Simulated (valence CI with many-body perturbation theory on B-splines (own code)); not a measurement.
# E1 line list for Cf⁶⁷⁺

Calculated by relativistic CI+MBPT: three valence electrons over a frozen Dirac-Fock core [Ar] 3d10, radial functions for each j: 11 s, 11 p, 9 d, 7 f, 5 g, 2 h, 1 i, with the one-electron correlation potential Σ1, the two-electron term Σ2, the three-electron term Σ3, Breit, model QED; selected CI, second order for the rest (own B-spline code, finite nucleus).

No measured spectrum was set against this ion. As an estimate, large intervals hold to a few tenths of a per cent, small ones and those within an open d or f shell to about a per cent.

Lines 151 to 200 of 280 in falling wavelength, among levels below 12926 × 10³ cm⁻¹, chosen from the strongest by gf and those to the six lowest levels. Wavelengths and rates use the calculated energies. Electric multipoles are in the length gauge, E1 and E2 with the static RPA response of the core. Weak lines are less certain than strong ones. Lines between different terms over intervals too small for the method are left out, as are lines whose strength nearly cancels. The highest levels of a list are the least certain.

Levels are named by their leading jj configuration (3d3/2^4 stands for four electrons in 3d with j = 3/2), which in mixed levels can hold well under half, so a name can repeat and another be missing. Letters in brackets count levels of one name in rising energy.

```csv
λ vac (Å),Upper,Lower,A (s⁻¹),S (a.u.) with core polarisation,S without
20.07,(4p1/2 4p3/2^2) J=1/2,(4s 4p1/2 4p3/2) J=1/2,1.95e+12,1.55e-02,1.63e-02
20.01,(4p1/2 4p3/2 4d3/2) J=3/2 [b],(4s 4p1/2 4d3/2) J=1/2,1.90e+12,3.00e-02,3.14e-02
20.01,(4p1/2 4p3/2 4d5/2) J=7/2 [b],(4s 4p1/2 4d5/2) J=5/2 [b],1.50e+12,4.73e-02,4.96e-02
19.99,(4p1/2 4p3/2 4d3/2) J=7/2,(4s 4p1/2 4d3/2) J=5/2,5.61e+12,1.77e-01,1.85e-01
19.99,(4p1/2 4p3/2^2) J=1/2,(4s 4p1/2 4p3/2) J=3/2 [b],6.30e+12,4.96e-02,5.20e-02
19.95,(4p1/2^2 4p3/2) J=3/2,(4s 4p1/2^2) J=1/2,3.11e+12,4.88e-02,5.11e-02
19.93,(4p1/2 4p3/2 4d3/2) J=1/2 [b],(4s 4p1/2 4d3/2) J=1/2,3.24e+12,2.53e-02,2.65e-02
19.91,(4s 4p1/2 4p3/2) J=3/2 [b],(4s^2 4p1/2) J=1/2,4.62e+12,7.20e-02,7.54e-02
19.91,(4p1/2 4p3/2 4d3/2) J=5/2 [a],(4s 4p1/2 4d3/2) J=3/2 [a],2.25e+12,5.26e-02,5.51e-02
19.91,(4p1/2 4p3/2 4d5/2) J=3/2 [a],(4s 4p1/2 4d5/2) J=5/2 [a],1.49e+12,2.33e-02,2.44e-02
19.89,(4p1/2 4p3/2 4d5/2) J=1/2,(4s 4p1/2 4d5/2) J=3/2,3.30e+12,2.57e-02,2.69e-02
19.88,(4p1/2 4p3/2^2) J=3/2,(4s 4p1/2 4p3/2) J=5/2,7.18e+11,1.12e-02,1.17e-02
19.87,(4s 4p3/2 4d3/2) J=5/2 [b],(4s^2 4d3/2) J=3/2,1.14e+13,2.64e-01,2.76e-01
19.85,(4s 4p3/2^2) J=1/2,(4s^2 4p3/2) J=3/2,5.81e+12,4.49e-02,4.70e-02
19.83,(4p1/2 4p3/2 4d5/2) J=5/2 [a],(4s 4p1/2 4d5/2) J=5/2 [a],4.04e+11,9.33e-03,9.78e-03
19.83,(4p1/2 4p3/2 4d5/2) J=3/2 [b],(4s 4p1/2 4d5/2) J=5/2 [b],3.87e+12,5.96e-02,6.24e-02
19.83,(4s 4p1/2 4p3/2) J=1/2,(4s^2 4p1/2) J=1/2,8.12e+12,6.24e-02,6.54e-02
19.83,(4p1/2 4p3/2^2) J=5/2,(4s 4p1/2 4p3/2) J=5/2,3.32e+12,7.66e-02,8.02e-02
19.81,(4s 4p3/2 4d3/2) J=1/2 [b],(4s^2 4d3/2) J=3/2,8.92e+12,6.85e-02,7.18e-02
19.80,(4p1/2 4p3/2 4d3/2) J=3/2 [a],(4s 4p1/2 4d3/2) J=3/2 [a],3.84e+12,5.89e-02,6.17e-02
19.78,(4p1/2 4p3/2 4d3/2) J=1/2 [a],(4s 4p1/2 4d3/2) J=3/2 [a],5.75e+12,4.39e-02,4.60e-02
19.76,(4s 4p3/2 4d5/2) J=3/2 [b],(4s^2 4d5/2) J=5/2,7.12e+12,1.09e-01,1.14e-01
19.73,(4p1/2 4p3/2 4d5/2) J=7/2 [b],(4s 4p1/2 4d5/2) J=7/2,1.96e+12,5.96e-02,6.24e-02
19.70,(4s 4p3/2^2) J=3/2,(4s^2 4p3/2) J=3/2,1.20e+13,1.82e-01,1.90e-01
19.62,(4s 4p3/2 4d5/2) J=5/2 [b],(4s^2 4d5/2) J=5/2,6.66e+12,1.49e-01,1.56e-01
19.47,(4p1/2 4p3/2^2) J=3/2,(4s 4p1/2 4p3/2) J=3/2 [a],5.15e+12,7.50e-02,7.86e-02
19.42,(4p1/2 4p3/2 4d5/2) J=5/2 [b],(4s 4p1/2 4d5/2) J=5/2 [a],2.68e+12,5.81e-02,6.08e-02
19.41,(4p1/2 4p3/2^2) J=5/2,(4s 4p1/2 4p3/2) J=3/2 [a],1.53e+10,3.31e-04,3.49e-04
19.36,(4p1/2 4p3/2 4d3/2) J=5/2 [b],(4s 4p1/2 4d3/2) J=5/2,3.96e+11,8.50e-03,8.92e-03
19.25,(4p1/2 4p3/2 4d5/2) J=3/2 [b],(4s 4p1/2 4d5/2) J=5/2 [a],5.48e+11,7.71e-03,8.09e-03
19.05,(4p1/2 4p3/2^2) J=1/2,(4s 4p1/2 4p3/2) J=3/2 [a],3.31e+11,2.26e-03,2.37e-03
18.98,(4p1/2 4p3/2 4d3/2) J=5/2 [b],(4s 4p1/2 4d3/2) J=3/2 [a],6.10e+11,1.24e-02,1.30e-02
18.65,(4s 4p1/2 4d3/2) J=3/2 [a],(4s 4p1/2^2) J=1/2,2.86e+11,3.67e-03,3.85e-03
18.54,(4s 4p3/2 4d3/2) J=3/2 [a],(4s 4p1/2 4p3/2) J=3/2 [b],2.64e+10,3.32e-04,3.48e-04
18.53,(4s 4p3/2 4d3/2) J=1/2 [a],(4s 4p1/2 4p3/2) J=3/2 [b],3.22e+11,2.02e-03,2.13e-03
18.52,(4p1/2 4p3/2 4d3/2) J=3/2 [a],(4p1/2^2 4p3/2) J=3/2,5.96e+11,7.47e-03,7.84e-03
18.51,(4s 4p3/2 4d3/2) J=5/2 [a],(4s 4p1/2 4p3/2) J=3/2 [b],2.46e+11,4.62e-03,4.84e-03
18.40,(4s 4d3/2^2) J=3/2,(4s 4p1/2 4d3/2) J=3/2 [b],4.67e+11,5.75e-03,6.04e-03
18.40,(4p1/2^2 4d5/2) J=5/2,(4s^2 4p3/2) J=3/2,2.19e+08,4.04e-06,4.25e-06
18.30,(4s 4d3/2^2) J=3/2,(4s 4p1/2 4d3/2) J=1/2,7.32e+12,8.86e-02,9.30e-02
18.15,(4s 4d3/2^2) J=5/2,(4s 4p1/2 4d3/2) J=3/2 [b],9.53e+12,1.69e-01,1.77e-01
18.08,(4s 4p3/2 4d3/2) J=3/2 [a],(4s 4p1/2 4p3/2) J=5/2,1.35e+12,1.57e-02,1.65e-02
18.05,(4s 4p3/2 4d3/2) J=5/2 [a],(4s 4p1/2 4p3/2) J=5/2,5.83e+12,1.02e-01,1.07e-01
17.96,(4p1/2 4p3/2 4d5/2) J=5/2 [a],(4s 4p1/2 4d3/2) J=3/2 [b],7.70e+11,1.32e-02,1.39e-02
17.95,(4s 4p3/2 4d3/2) J=3/2 [b],(4s 4p1/2 4p3/2) J=1/2,4.76e+12,5.44e-02,5.71e-02
17.90,(4s 4p3/2 4d3/2) J=7/2,(4s 4p1/2 4p3/2) J=5/2,7.54e+12,1.71e-01,1.79e-01
17.88,(4s 4d3/2^2) J=1/2,(4s 4p1/2 4d3/2) J=3/2 [b],1.07e+13,6.07e-02,6.37e-02
17.88,(4s 4p3/2 4d3/2) J=3/2 [b],(4s 4p1/2 4p3/2) J=3/2 [b],5.28e+12,5.95e-02,6.25e-02
17.84,(4p1/2 4p3/2 4d3/2) J=3/2 [b],(4p1/2^2 4p3/2) J=3/2,1.13e+13,1.27e-01,1.34e-01
17.80,(4p1/2 4p3/2 4d3/2) J=5/2 [b],(4p1/2^2 4p3/2) J=3/2,7.24e+12,1.21e-01,1.27e-01
```

The calculation behind this took 1.7 min of wall time on one thread of Arm Neoverse V2. The host was shared, so the time is rough.
